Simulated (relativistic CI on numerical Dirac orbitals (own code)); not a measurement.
Method of calculation: Dirac equation for one electron, model QED (radiative potential, 1s self-energy scaled to tabulated hydrogen-like ionisation energies) (own radial code, finite nucleus).

The strongest absorption lines from the ground level of an ion, among the configurations computed and to levels below about 161000 eV (vacuum wavelength in nm, gf): 0.00771 (0.0069), 0.00780 (0.012), 0.00796 (0.025), 0.00801 (0.01), 0.00834 (0.067), 0.00847 (0.031), 0.00962 (0.3), 0.01020 (0.21).

Question: Which ion is it?
A. At LXXXV
B. Md CI
C. Mt CIX
D. Md XCIX

Answer: B. Md CI has 1 electrons and the ground level 1s ²S1/2; the strongest line goes to 2p ²P°3/2. The pattern of lines fixes the number of electrons, and along that sequence the line energies rise steadily with the charge (about as its square where n changes within one kind of shell, about linearly where n is kept but much faster in heavy ions where fine structure, which grows about as Z⁴, sets the gap, and irregularly where shells cross), which fixes Z. Configurations outside the model, such as inner-shell arrays, can give stronger lines.

Run time: a run of the calculation behind this took 0.93 s of wall time on one thread (processor not recorded).
